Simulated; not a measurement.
`CC[SiH]1CO1` + H–F → `F[SiH]1CO1` + ethane at 600 K and 1 bar (ligand exchange at the Si–C bond).

Calculated with an electronic-structure code (gas phase, PBE0-D4/def2-TZVP geometries, no zero-point term in ΔE). CCSD(T)/CBS adds triple-zeta CCSD(T) − MP2 to the extrapolated MP2 energy (def2 sets, frozen cores). This one scheme is used for every species. Each species was taken in one conformer, which may not be the lowest.

| species | CCSD(T)/CBS energy (Eh) | H − E (kJ/mol) | S (J/(mol·K)) |
| --- | --- | --- | --- |
| `CC[SiH]1CO1` | -483.21487 | 339.4 | 437.8 |
| H–F | -100.39570 | 42.3 | 194.0 |
| `F[SiH]1CO1` | -503.94479 | 152.2 | 347.1 |
| `CC` | -79.71954 | 228.8 | 274.9 |

H − E and S are ideal-gas, rigid-rotor, harmonic terms from PBE0-D4/def2-TZVP, for one conformer and one mirror image of each species. 1 Eh = 2625.50 kJ/mol, R = 8.31446 J/(mol·K).

Problem. By hand: ΔE, ΔH, ΔS and ΔG.

Solution. ΔE = (-503.94479) + (-79.71954) − (-483.21487) − (-100.39570) = -0.05376 Eh = -141.1 kJ/mol. Δ(H − E) = 152.2 + 228.8 − 339.4 − 42.3 = -0.7, so ΔH = -141.8 kJ/mol. ΔS = 347.1 + 274.9 − 437.8 − 194.0 = -9.8 J/(mol·K). ΔG = -141.8 − 600 × (-9.8)/1000 = -135.9 kJ/mol.

Problem. By hand: the equilibrium constant, and the temperature at which ΔG would vanish if ΔH and ΔS stayed fixed.

Solution. log₁₀ K = −ΔG/(RT ln 10) = 11.8. ΔG = 0 at ΔH/ΔS = 14469 K, far beyond where these terms or the molecules hold.

The number of gas molecules stays the same, so ΔS is small and ΔH decides. A doubt of 5 kJ/mol in ΔE shifts log₁₀ K by 0.4 here. Other conformers and mirror images would add mixing entropy, several J/(mol·K) or more a flexible species. Modes under 60 cm⁻¹, often nearly free rotors, make the harmonic entropy too high. These are equilibria of isolated gas molecules and say nothing of rates. Largest T1 diagnostic: 0.013 (customary marks: 0.02 for closed shells, 0.045 for open ones).

Wall-clock times of runs on species here (2 to 13 atoms): PBE0-D4/def2-TZVP relaxation (4 runs), 0.76 to 35 s each; PBE0-D4/def2-TZVP vibrational analysis (4 runs), 1.2 s to 3.1 min each. They ran on 2 to 4 threads of Arm Neoverse V1 or Arm Neoverse V2 (where recorded). Some hosts were shared with other jobs. The program was a development build.
